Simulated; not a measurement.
The same redistribution along the group B, Ga, In.

Gas-phase electronic energies from the program, PBE0-D4/def2-TZVP geometries. CCSD(T)/CBS is the MP2 limit (def2-TZVPP, def2-QZVPP) plus CCSD(T) − MP2 in def2-TZVPP, frozen cores. Functionals use def2-TZVPP. Elements past krypton have def2 core potentials. For Ga, Ge, In, Se outer-core shells are correlated without core-valence functions, which leaves a few kJ/mol of doubt a bond. Scalar relativity is left out up to krypton. Each species was taken in one conformer, which may not be the lowest.

| reaction | LDA (SPW92) (eV) | ωB97X-V (eV) | RPA@PBE/def2-TZVPP (eV) | PBE-D4 (eV) | CCSD(T)/CBS(def2) (eV) |
| --- | --- | --- | --- | --- | --- |
| `FB[SeH]` + `C[O][GeH2][OH]` → `CB(F)[SeH]` + `[OH][GeH2][OH]` | -1.19 | -1.10 | -1.02 | -1.14 | -1.16 |
| `[F][GaH][SeH]` + `C[O][GeH2][OH]` → `[CH3][Ga]([F])[SeH]` + `[OH][GeH2][OH]` | -1.00 | -0.97 | -0.96 | -1.02 | -1.09 |
| `[F][InH][SeH]` + `C[O][GeH2][OH]` → `[CH3][In]([F])[SeH]` + `[OH][GeH2][OH]` | -0.85 | -0.85 | -0.87 | -0.91 | -0.98 |

Largest T1 diagnostic: 0.014, for `[F][InH][SeH]`.

Wall-clock times of runs on species here: PBE0-D4/def2-TZVP vibrational analysis (8 runs), 27 s to 1.9 min each. They ran on 2 to 4 threads of AMD EPYC 7R13 (where recorded), plus one NVIDIA H100 GPU for one of the runs. Some shared hosts and GPUs; development build.
